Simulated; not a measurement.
Someone meant to run the program with MP2/6-31G* on HN (SMILES [NH]), triplet, geometry from GFN2-xTB.

Here is a job for the program.
Input:
```yaml
crystal:
  periodic: [true, true, true]
  atoms:
    - {symbol: N, position_ang: [-0.00000000, -0.00000000, -0.12795743]}
    - {symbol: H, position_ang: [0.00000000, 0.00000000, 0.89570199]}
basis:
  gaussian:
    orbitals: 6-31G*
magnetization: {spin_polarized: true, initial_magnetization: 2}
correlation: {method: mp2}
```

What the program printed (banner, timings and long lists left out):

```
Error: YAML parse error: error: line 2 column 3: crystal: missing field `lattice` (a structure is typed as `lattice` and `atoms`, a molecule's as `atoms` in Å alone, or read from a run's directory, `checkpoint`)
 --> <input>:2:3
  |
1 | crystal:
2 |   periodic: [true, true, true]
  |   ^ crystal: missing field `lattice` (a structure is typed as `lattice` and `atoms`, a molecule's as `atoms` in Å alone, or read from a run's directory, `checkpoint`)
3 |   atoms:
4 |     - {symbol: N, position_ang: [-0.00000000, -0.00000000, -0.12795…
  |
```

Question: Why isn't this the intended calculation, and what should change?

Answer: periodic was left true beside a Gaussian basis. The program stops before any SCF cycle: `Error: YAML parse error: error: line 2 column 3: crystal: missing field 'lattice' (a structure is typed as 'lattice' and 'atoms', a molecule's as 'atoms' in Å alone, or read from a run's directory, 'checkpoint')`. Mend: periodic: [false, false, false].
```diff
 crystal:
-  periodic: [true, true, true]
+  periodic: [false, false, false]
   atoms:
```
The mended run converges to -55.05859 Eh.
